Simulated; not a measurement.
Values are calculated unless marked as measured or tabulated.
Cs2+, configuration [Kr] 4d9 5s2 5p6 (not the ground configuration). Level of theory: non-relativistic Kohn-Sham, SCAN, spin-polarised, spherical densities, point nucleus; open shells are filled with parallel spins first (spin-orbit coupling, left out, can overturn this in heavy ions); meta-GGA in the generalised Kohn-Sham scheme; relativity is left out, which matters for an element this heavy (a radial shooting solver on a logarithmic mesh with Libxc functionals).

Radial electron density D(r) = 4 pi r^2 rho(r):

```
   r/bohr * D(r) (the largest magnitude, 90.7, reaches the edge; | marks zero)
 0.001051 |*
 0.001391 |*
  0.00184 | *
 0.002434 |   *
 0.003221 |      *
 0.004262 |         *
 0.005639 |              *
 0.007461 |                     *
 0.009872 |                             *
  0.01306 |                                    *
  0.01728 |                                        *
  0.02287 |                                         *
  0.03026 |                                      *
  0.04003 |                                    *
  0.05297 |                                          *
  0.07008 |                                                    *
  0.09273 |                                                      *
   0.1227 |                                             *
   0.1623 |                                        *
   0.2148 |                                              *
   0.2842 |                                         *
   0.3791 |                      *
   0.5015 |               *
   0.6636 |                  *
    0.878 |            *
    1.162 |     *
    1.537 |   *
    2.034 |  *
    2.691 |*
    3.561 *
    4.711 *
    6.233 *
```

D(r) has 4 maxima, at r = 0.0201, 0.0849, 0.235, 0.653 bohr, and minima at 0.0375, 0.157, 0.482 bohr, inside which lie 2.00, 11.35, 28.92 electrons.

Time and hardware: the calculation behind this took 0.22 s of wall time on one thread (processor not recorded).
